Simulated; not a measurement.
One group Y is varied and pulled off as a radical: football cage [(HSn)11(YSn)O14(OH)6]2+, six-coordinate site. Gas-phase values, no solvent. Each species was relaxed from one start; no search for lower structures was made at this level. In the def2 sets, heavy atoms carry core potentials. Strings in code marks are SMILES.

These are PBE-D3(BJ)/def2-SVP in values and carry that method's errors.

```csv
species,LUMO (eV),HOMO (eV)
"group removed as a radical (football cage [(HSn)11(Sn)O14(OH)6]2+, six-coordinate site, radical)",–,–
Y = ethyl,-8.21,-11.58
"Y = phenyl (football cage [(HSn)11(phenylSn)O14(OH)6]2+, six-coordinate site)",-8.16,-10.70
"Y = 2,2,2-trifluoroethyl (football cage [(HSn)11(2,2,2-trifluoroethylSn)O14(OH)6]2+, six-coordinate site)",-8.32,-12.06
Y = cyclopentyl,-8.16,-11.34
"Y = but-3-enyl (football cage [(HSn)11(but-3-enylSn)O14(OH)6]2+, six-coordinate site)",-8.19,-10.23
Y = methyl,-8.25,-11.93
```
